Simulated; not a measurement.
Q: Numerical settings for the francium ion Fr+, [Rn]. All-electron calculation, Dirac Kohn-Sham, PBE, spin-unpolarised, spherical densities, finite nucleus; Fermi nuclear charge, rms radius 5.6951 fm. Program: a radial shooting solver on a logarithmic mesh with Libxc functionals. The defaults (mesh step 0.008 in ln r, mesh end at 40 bohr or more with all orbitals vanishing there, Anderson mixing 0.5 over 9 steps, residual threshold near 1e-9 with the energy settled to 1e-9 hartree or 1e-11 of itself, here a cap of 53 iterations) give E = -24318.242 hartree and 6p3/2 at -16.177 eV in 14 iterations. Run on one thread of a shared host, so times are rough (Arm Neoverse V1): 0.18 s of CPU time, 0.18 s wall, 14 iterations on 2360 mesh points. One setting is changed at a time: mesh step in ln r 0.12; mesh step in ln r 0.05; mesh step in ln r 0.005; mesh end (bohr) 12; mesh end (bohr) 3; residual threshold 0.001; residual threshold 1e-16; mixing 2.5; linear mixing, mixing 1; linear mixing, mixing 0.5; mixing history 20; iteration cap 2. Which runs fail to converge, and which converge to a wrong energy?

A: Not converged within the cap: mesh step in ln r 0.12; residual threshold 1e-16; linear mixing, mixing 1; iteration cap 2. Settled on a wrong energy, with an occupied level pushed above zero by the early mesh end: mesh end (bohr) 3 (+2.28 hartree). Apart from these: no run marked as converged misses the energy by more than 1 mhartree.
